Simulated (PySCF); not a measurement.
## The third ionisation energy along the 6p block

Calculated with PySCF 2.14 from differences of total energies of unrestricted determinants, without spin-orbit coupling. Values in eV. The last column holds reference values (NIST; (s) semi-empirical, (t) theoretical, else measured). Unmarked ones compare directly (S terms, centres of terms, or small fine structure); those marked * lie between the lowest fine-structure levels and include a spin-orbit shift.

```
                                                          element                                   configurations     UHF  SCS-MP2 (valence and next inner shell)    PBE0  r2SCAN  SCS-MP2 (valence)  CCSD(T) (valence)           reference
Tl (def2-TZVPPD with the def2 core potential (60 electrons), ECP)              [Xe] 4f14 5d10 6s1 → [Xe] 4f14 5d10  28.154                                  29.514  29.951  30.118                n/a                n/a              29.852
Pb (def2-TZVPPD with the def2 core potential (60 electrons), ECP)          [Xe] 4f14 5d10 6s2 → [Xe] 4f14 5d10 6s1  29.764                                  31.748  31.758  31.849             30.442             30.518              31.937
Bi (def2-TZVPPD with the def2 core potential (60 electrons), ECP)      [Xe] 4f14 5d10 6s2 6p1 → [Xe] 4f14 5d10 6s2  23.041                                  23.344  23.663  23.727             23.221             23.297            25.571 *
Po (def2-TZVPPD with the def2 core potential (60 electrons), ECP)  [Xe] 4f14 5d10 6s2 6p2 → [Xe] 4f14 5d10 6s2 6p1  25.603                                  25.964  26.185  26.276             25.822             25.931    27.3 ± 0.7 (s) *
At (def2-TZVPPD with the def2 core potential (60 electrons), ECP)  [Xe] 4f14 5d10 6s2 6p3 → [Xe] 4f14 5d10 6s2 6p2  28.239                                  28.648  28.743  28.888             28.489             28.625  26.58 ± 0.05 (s) *
Rn (def2-TZVPPD with the def2 core potential (60 electrons), ECP)  [Xe] 4f14 5d10 6s2 6p4 → [Xe] 4f14 5d10 6s2 6p3  27.539                                  28.329  28.687  28.619             28.216             28.304      29.4 ± 1 (s) *
```

For Po, At, Rn a determinant mixes LS terms or the coupling is close to jj, so these rows are model values.

"Valence" correlates the outer s and p shells and, in groups 3 to 12 and the f block, the outer d or f shell, open or full, or the next shell where the ion has no valence electron left; the wider scheme adds the next inner shell.
